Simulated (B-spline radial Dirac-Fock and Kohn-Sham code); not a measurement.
## X-ray scattering factor of Rf⁹²⁺

System: Rf⁹²⁺, [Ne] 3s2 (predicted ground configuration).

Calculated with an atomic code on a B-spline grid, using Dirac-Fock densities. f₀ is the Fourier transform of the spherical electron density, S the Waller-Hartree incoherent function, and s = sin θ/λ.

| s (Å⁻¹) | f₀ | S |
| --- | --- | --- |
| 0 | 12.000 | 0.000 |
| 0.05 | 11.999 | 0.001 |
| 0.1 | 11.996 | 0.006 |
| 0.15 | 11.992 | 0.013 |
| 0.2 | 11.985 | 0.024 |
| 0.25 | 11.977 | 0.037 |
| 0.3 | 11.967 | 0.054 |
| 0.35 | 11.955 | 0.073 |
| 0.4 | 11.942 | 0.095 |
| 0.45 | 11.926 | 0.119 |
| 0.5 | 11.909 | 0.147 |
| 0.6 | 11.870 | 0.210 |
| 0.7 | 11.823 | 0.282 |
| 0.8 | 11.770 | 0.365 |
| 0.9 | 11.711 | 0.456 |
| 1 | 11.645 | 0.555 |
| 1.1 | 11.574 | 0.661 |
| 1.2 | 11.497 | 0.773 |
| 1.4 | 11.326 | 1.014 |
| 1.6 | 11.137 | 1.270 |
| 1.8 | 10.931 | 1.535 |
| 2 | 10.711 | 1.804 |
| 2.5 | 10.117 | 2.463 |
| 3 | 9.492 | 3.074 |
| 3.5 | 8.866 | 3.624 |
| 4 | 8.264 | 4.126 |
| 5 | 7.173 | 5.039 |
| 6 | 6.243 | 5.879 |

f₀ starts at the number of electrons, 12. The sum of ⟨r²⟩ over the electrons is 0.04976 bohr².
